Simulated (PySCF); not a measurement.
Geometry (Å), X unknown:
| atom | x | y | z |
| --- | --- | --- | --- |
| X1 | 0.00 | -0.01 | 0.00 |
| C2 | -0.01 | -0.01 | 1.93 |
| S3 | 0.00 | -0.01 | 3.48 |
| C4 | 1.86 | -0.01 | -0.69 |
| O5 | 2.95 | -0.01 | -1.04 |
| C6 | -0.89 | 1.60 | -0.75 |
| O7 | -1.41 | 2.54 | -1.14 |
| C8 | -0.92 | -1.61 | -0.72 |
| O9 | -1.45 | -2.55 | -1.09 |

Total charge 0, multiplicity 1, PBE0-D3(BJ)/def2-SVP geometry.

GIAO shieldings of the other atoms, PBE0, x2c-TZVPall-2c with free s on X and pcSseg-1 elsewhere, two-component X2C with screened spin–orbit coupling, gas phase (PySCF).

```tsv
atoms	spin-free (ppm)	with spin–orbit (ppm)
S3	93.7	117.6
O5/O7/O9	-89.1	-89.6
C2	-154.4	-125.9
C4/C6/C8	-20.3	0.4
```

The difference holds spin–orbit coupling and the nuclei's own spin-dependent field terms, which count from fluorine on.

Question: What is X, and roughly what is its own shielding with spin–orbit coupling?

Answer: X is platinum (Pt); σ = 7906 ppm at X1. The compound is SMILES [O+]#[C-]->[Pt](<-[C-]#[O+])(<-[C-]#[O+])<-[C-]#[S+], C4O3PtS.

Of two timed runs behind this (inputs of 9 atoms), the shorter took 93 s of wall time and the longer 6.7 min, on one thread of Intel Xeon 6975P-C. The hosts were shared with other jobs, which can slow a run.
